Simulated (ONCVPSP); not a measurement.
# At (Z = 85): what ONCVPSP 4.0.1 does with a changed input

Command:

```bash
oncvpspr.x < At.dat > At.out
```

Input:

```
# ATOM AND REFERENCE CONFIGURATION
# atsym  z   nc   nv     iexc    psfile
  At 85.00   12    3        3      upf
#
#   n    l    f
    1    0    2.00
    2    0    2.00
    2    1    6.00
    3    0    2.00
    3    1    6.00
    3    2   10.00
    4    0    2.00
    4    1    6.00
    4    2   10.00
    4    3   14.00
    5    0    2.00
    5    1    6.00
    5    2   10.00
    6    0    2.00
    6    1    3.50
#
# PSEUDOPOTENTIAL AND OPTIMIZATION
# lmax
    2
#
#   l,   rc,      ep,       ncon, nbas, qcut
    0    1.65    0.00    4    8    3.10
    1    1.75    0.00    4    8    4.00
    2    1.10    0.00    3    6    8.10
#
# LOCAL POTENTIAL
# lloc, lpopt,  rc(5),   dvloc0
    4    5    0.70    0.00
#
# VANDERBILT-KLEINMAN-BYLANDER PROJECTORs
# l, nproj, debl
    0    2    3.40
    1    2    0.50
    2    2    0.90
#
# MODEL CORE CHARGE
# icmod, fcfact, rcfact
    0    0.00    0.00
#
# LOG DERIVATIVE ANALYSIS
# epsh1, epsh2, depsh
    5.00   -3.00    0.02
#
# OUTPUT GRID
# rlmax, drl
    6.00    0.01
#
# TEST CONFIGURATIONS
# ncnf
    4
# nvcnf
#   n    l    f
    3
    5    2   10.00
    6    0    2.00
    6    1    5.00
#
    3
    5    2   10.00
    6    0    2.00
    6    1    4.00
#
    3
    5    2   10.00
    6    0    2.00
    6    1    3.00
#
    3
    5    2    9.00
    6    0    2.00
    6    1    5.00
#
```

This is an input that runs to its end, with one change: epsh1 and epsh2 swapped. The unchanged file is no sound one. Note: ghosts flagged at negative energy: s at -723.6 eV, s at -50.8 eV, p3/2 at -105.6 eV, p1/2 at -373.5 eV; GHOST(+) flagged for p1/2 at 54.6 eV, p3/2 at 105.1 eV. A true bound ghost makes a file unfit for plane-wave use.

How does the run end?

The program refuses the input: "test_data: must have epsh2 > epsh1".

```
ONCVPSP  (Optimized Norm-Conservinng Vanderbilt PSeudopotential)
relativistic version 4.0.1

test_data: must have epsh2 > epsh1
ERROR: test_data found   1 ERROR; stopping
```
